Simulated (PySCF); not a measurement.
The vertical singlet excitations below were computed for one of the candidates. Computed with TDDFT CAM-B3LYP/def2-SVPD, vertical, gas phase, core orbitals frozen in the response (PySCF 2.14.0, density-fitted response routines). Geometries: GFN2-xTB, one conformer each.

```
state  λ (nm)       f
   S1   221.9  0.0049
   S2   193.6   0.035
   S3   188.6  0.0037
   S4   178.4   0.035
   S5   177.0  0.0065
   S6   176.1   0.066
   S7   171.1  0.0014
   S8   169.6   0.022
```

Triplets computed (Tamm–Dancoff): 5.33, 6.13, 6.35 eV.

Task: Which candidate is it? All have the formula CH11NSi3.
A. `[SiH3]NC[SiH2][SiH3]`
B. `C[Si@H]([SiH3])N[SiH3]`
C. `N[SiH2]C([SiH3])[SiH3]`
D. `[SiH3]C[SiH2]N[SiH3]`

Result: A. Its S1, at 5.59 eV, is the lowest among the candidates; the nearest of the others has S1 at 5.94 eV. S1 is HOMO→LUMO (87%). Löwdin shares by element: HOMO nitrogen 50%, silicon 15% or more, carbon 15% (atoms not listed hold the other 20%); LUMO silicon 43%, carbon 11% (atoms not listed hold the other 47%). At the same level the other candidates give, for their lowest levels:
- `N[SiH2]C([SiH3])[SiH3]`: 193 nm (f 0.012); 170 nm (f 0.011); 162 nm (f 0.017); 157 nm (f 0.005); 157 nm (f 0.074); T1 6.07 eV; HOMO -8.90, LUMO 0.90 eV
- `C[Si@H]([SiH3])N[SiH3]`: 209 nm (f 0.005); 192 nm (f 0.015); 176 nm (f 0.014); 167 nm (f 0.023); 166 nm (f 0.021); T1 5.58 eV; HOMO -8.54, LUMO 0.76 eV
- `[SiH3]C[SiH2]N[SiH3]`: 200 nm (f 0.005); 175 nm (f 0.021); 167 nm (f 0.003); 164 nm (f 0.035); 159 nm (f 0.014); T1 5.90 eV; HOMO -8.72, LUMO 0.84 eV

The values belong to the conformer `[SiH3:1][NH:2][CH2:3][SiH2:4][SiH3:5]`: Si1–N2–C3–Si4 -148°, N2–C3–Si4–Si5 54°.

Without π bonds the low states are Rydberg-like; a valence basis with one diffuse set may place them up to an eV too high.

Time and hardware: 4 timed runs behind this (TDDFT CAM-B3LYP/def2-SVPD; inputs of 16 atoms) took 36 to 76 s of wall time each, on one thread of Arm Neoverse N1 or Arm Neoverse V2. The hosts were shared with other jobs, which can slow a run.
